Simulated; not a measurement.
Reactions of C2H2Cl2Si, SMILES `C#C[SiH](Cl)Cl`.

Isolated molecules relaxed with PBE0-D4/def2-TZVP; ΔE leaves out vibrations. CCSD(T)/CBS adds triple-zeta CCSD(T) − MP2 to the extrapolated MP2 energy (def2 sets, frozen cores). This one scheme is used for every species, atoms too. DFT in def2-TZVPP. B3LYP here is the variant with VWN-RPA as its local correlation; programs differ in this. No spin–orbit coupling; open shells (•) take unrestricted orbitals. Spin–orbit coupling would lower the free atoms: a little for C, Cl, Si. Elements past krypton have def2 core potentials. Bonds to Sn are less sure, by a few kJ/mol each and by 10 to 20 or more in all where they break to atoms, as the def2 sets lack core-valence functions. Each species was taken in one conformer, which may not be the lowest.

```csv
reaction,B2PLYP (kcal/mol),CCSD/CBS(def2) (kcal/mol),B3LYP-D4 (kcal/mol)
`C#C[SiH](Cl)Cl` + CH₄ → `C#C[SiH](C)Cl` + HCl,22.8,22.0,22.6
`C#C[SiH](Cl)Cl` + H• → `C#C[Si](Cl)Cl`• + H₂,-13.6,-11.7,-16.2
`C#C[SiH](Cl)Cl` → Cl• + `C#C[SiH]Cl`•,108.2,111.4,106.9
`C#C[SiH](Cl)Cl` + `C[SiH2]S[SiH2]F` → `C[SiH2]S[SiH](Cl)Cl` + `C#C[SiH2]F`,0.6,-0.1,-0.7
`C#C[SiH](Cl)Cl` + `C=[CH][Al]([OH])[OH]` → `C=C[SiH](Cl)Cl` + `C#[C][Al]([OH])[OH]`,-7.1,-7.5,-7.0
`C#C[SiH](Cl)Cl` + CH₃SH → `CS[SiH](Cl)Cl` + `C#C`,-5.6,-6.8,-7.1
`C#C[SiH](Cl)Cl` + SiH₄ → `C#C[SiH]([SiH3])Cl` + HCl,24.4,23.6,22.9
`C#C[SiH](Cl)Cl` + `[F][Sn]([F])([F])[F]` → `C#C[Si](F)(Cl)Cl` + `[F][SnH]([F])[F]`,-29.0,-29.1,-29.7
`C#C[SiH](Cl)Cl` → 2 C• + 2 Cl• + 2 H• + Si•,646.1,641.0,648.6
`C#C[SiH](Cl)Cl` + Cl• → `C#C[Si](Cl)Cl`• + HCl,-9.9,-7.9,-11.0
```

Task: Give the CCSD(T)/CBS values in the same order. (Estimate.)

Result: the program gave: 22.0, -11.8, 113.8, -0.3, -7.4, -7.3, 23.3, -28.5, 654.9, -9.4 kcal/mol.

Largest T1 diagnostic: 0.024, for `C#C[SiH]Cl`•.

Wall times of runs on species here (2 to 12 atoms): PBE0-D4/def2-TZVPP single point (21 runs), 0.05 to 9.5 s each on 2 to 4 threads, plus one NVIDIA H100 GPU for one of the runs; PBE0-D4/def2-TZVP vibrational analysis (18 runs), 0.15 s to 8.4 min each on 2 to 4 threads. They ran on various AMD EPYC, Arm Neoverse and Intel Xeon processors (where recorded). Some hosts and some GPUs were shared with other jobs. The program was a development build.
